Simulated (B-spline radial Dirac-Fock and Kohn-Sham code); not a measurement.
**The Md atom: differential elastic cross section for electrons at 12.2 keV**

Calculated with a radial B-spline solver, using relativistic (Dirac) partial waves in the static field of the Dirac-Fock atom with Furness-McCarthy exchange, without polarisation or absorption potentials.

Input file task.json (cfg lists n, l and occupation; rrms is the nuclear radius in fm):

```json
{"items": [{
  "Z": 101,
  "q": 0,
  "cfg": [[1, 0, 2], [2, 0, 2], [2, 1, 6], [3, 0, 2], [3, 1, 6], [3, 2, 10], [4, 0, 2], [4, 1, 6], [4, 2, 10], [4, 3, 14], [5, 0, 2], [5, 1, 6], [5, 2, 10], [5, 3, 13], [6, 0, 2], [6, 1, 6], [7, 0, 2]],
  "A": 258,
  "rrms": 5.8921,
  "do": "elastic",
  "energies": [[12200.0, 0]],
  "theta": [0, 0.5, 1, 2, 4, 8, 12, 16, 24, 32, 45, 60, 75, 90, 105, 120, 135, 150, 165, 180]
}]}
```

Launch: `python xray2_run.py task.json out`

```csv
θ (°),dσ/dΩ (a₀²/sr),Sherman function
0,528,0.000
0.5,467,0.000
1,340,0.000
2,154,0.000
4,42.9,0.000
8,6.32,-0.001
12,1.94,-0.002
16,0.861,0.002
24,0.257,0.019
32,0.111,0.019
45,0.0444,-0.066
60,0.0230,-0.074
75,0.0135,0.142
90,0.00738,0.361
105,0.00436,0.138
120,0.00497,-0.404
135,0.00854,-0.410
150,0.0133,-0.255
165,0.0173,-0.117
180,0.0188,0.000
```

The total elastic cross section is 3.49 a₀², the first transport cross section 0.166 a₀² and the second, weighted with (3/2) sin²θ, 0.253 a₀². The mean deflection is ⟨1 − cos θ⟩ = 0.0477, and 1.4 % of the collisions scatter beyond 90°.

On this grid of angles the cross section has a minimum near 105°.

Phase shifts modulo π (rad) for κ = −1 to −5: -1.311, -0.159, -1.515, 0.611, -0.134.
